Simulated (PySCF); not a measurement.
Spectra and structures to be paired. The calculation used PySCF, TDDFT CAM-B3LYP/def2-SVPD, vertical, gas phase, core orbitals frozen in the response. Geometries: GFN2-xTB; one conformer of each isolated species. Triplets are in the Tamm–Dancoff approximation. Ions are computed without counter-ions or solvent.

A. `C[C@@H]1CC=C[CH+]C1`
B. `C=CC1=NC=CN1C`
C. `FC(F)(F)CP1(=S)C=C1`
D. `C[SiH2][Si@H](F)S`
E. `F/C=C\C[SiH2]F`

Lowest singlet levels (six at most, fewer where fewer were computed) with oscillator strengths:

1. 226 nm (f 0.007); 207 nm (f 0.046); 197 nm (f 0.019); 184 nm (f 0.007); 177 nm (f 0.073); 168 nm (f 0.083); T1 5.08 eV
2. 272 nm (f 0.005); 241 nm (f 0.001); 237 nm (f 0.008); 226 nm (f 0.012); 219 nm (f 0.014); 211 nm (f 0.115); T1 4.15 eV
3. 301 nm (f 0.085); 289 nm (f 0.000); 278 nm (f 0.008); 220 nm (f 0.055); 212 nm (f 0.069); 207 nm (f 0.031); T1 2.59 eV
4. 187 nm (f 0.168); 183 nm (f 0.017); 169 nm (f 0.217); 160 nm (f 0.069); 155 nm (f 0.025); 151 nm (f 0.013); T1 4.34 eV
5. 251 nm (f 0.424); 218 nm (f 0.002); 212 nm (f 0.021); 196 nm (f 0.018); 187 nm (f 0.001); 182 nm (f 0.013); T1 3.14 eV

Question: Which spectrum belongs to which structure?

Answer: 1 = D, 2 = C, 3 = A, 4 = E, 5 = B.
- A: S1 at 4.12 eV, HOMO→LUMO (96%); Löwdin shares by element: HOMO carbon 52% or more (atoms not listed hold the other 48%); LUMO carbon 79% or more (atoms not listed hold the other 21%); HOMO -14.75 and LUMO -7.58 eV; point group Cs, 1 of its 6 listed states under f = 0.0005.
- B: S1 at 4.94 eV, HOMO→LUMO (97%); Löwdin shares by element: HOMO carbon 67% or more (atoms not listed hold the other 33%); LUMO carbon 57% or more, nitrogen 9% or more (atoms not listed hold the other 34%); HOMO -7.25 and LUMO 0.26 eV; point group Cs.
- C: S1 at 4.56 eV, HOMO→LUMO (92%); Löwdin shares by element: HOMO sulfur 65%, phosphorus 17%, carbon 15% or more; LUMO carbon 74% or more, hydrogen 13% or more; HOMO -8.04 and LUMO -0.21 eV.
- D: S1 at 5.48 eV, HOMO→LUMO (90%); Löwdin shares by element: HOMO sulfur 67%, silicon 18%, hydrogen 6% or more; LUMO silicon 58%, sulfur 11%, hydrogen 10% or more (atoms not listed hold the other 20%); HOMO -8.65 and LUMO 0.16 eV.
- E: S1 at 6.64 eV, HOMO→LUMO (88%); Löwdin shares by element: HOMO carbon 70%, fluorine 12% or more (atoms not listed hold the other 18%); LUMO silicon 30%, carbon 23% or more, hydrogen 10% or more (atoms not listed hold the other 37%); HOMO -8.62 and LUMO 0.83 eV.

Cost: 5 timed runs behind this (TDDFT CAM-B3LYP/def2-SVPD; inputs of 12 to 18 atoms) took 24 s to 2.2 min of wall time each (median 53 s), on one thread of various Arm Neoverse and Intel Xeon processors (where recorded). Some hosts were shared, so the times are rough.
